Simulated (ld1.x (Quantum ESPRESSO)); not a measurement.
## Pseudopotential generation for Pa (Z = 91): PAW, LDA (PZ), fully relativistic.

```
Element                 : Pa
Generator               : ld1.x (Quantum ESPRESSO) 7.5
Type                    : PAW
Functional              : LDA (PZ)
Relativity              : fully relativistic
Frozen core             : [Xe] 4f14
Valence charge          : 23
Reference configuration : 5d10 5f2 6s2 6p6 6d1 7s1.75 7p0 (charge +0.25)
Partial waves           : 6s (bound): rcut 1.90, rcutus 2.00 bohr; 7s (bound): rcut 1.90, rcutus 2.00 bohr; 6p (bound): rcut 2.85, rcutus 3.70 bohr; 7p (bound, empty): rcut 2.85, rcutus 3.70 bohr; 5d (bound): rcut 1.20, rcutus 1.40 bohr; 6d (bound): rcut 1.20, rcutus 1.40 bohr; 5f (bound): rcut 1.45, rcutus 1.85 bohr; 5f channel at 0.2 Ry: rcut 1.45, rcutus 1.85 bohr
Local potential         : all-electron potential smoothed inside 2.80 bohr (lloc = -1)
Core correction         : a·sin(br)/r model core inside 0.65 bohr
Augmentation charge     : PSQ, radius 1.00 bohr
```

Open shells are filled in proportion to 2j + 1 (rel_dist='average').

All-electron outer shells of the reference configuration (LDA (PZ), scalar-relativistic, ld1.x):

```csv
shell,level (eV),outermost node (bohr),outermost maximum (bohr)
5s,-296.14,0.38,0.65
5p,-198.28,0.41,0.71
5d,-94.54,0.43,0.82
6s,-47.31,0.80,1.39
6p,-23.93,0.91,1.65
7s,-5.53,1.79,3.50
5f,-3.89,0.45,1.11
6d,-3.81,1.10,2.46
7p,-2.22,2.26,4.84
```

Q: Does this generation succeed?

A: No. ld1.x (Quantum ESPRESSO) 7.5 stopped with "find_q: problem finding q": no Bessel wave vectors were found for the pseudised augmentation function at its matching radius.

Time and hardware: the run behind this lasted 0.35 s of wall time on one thread (processor not recorded).
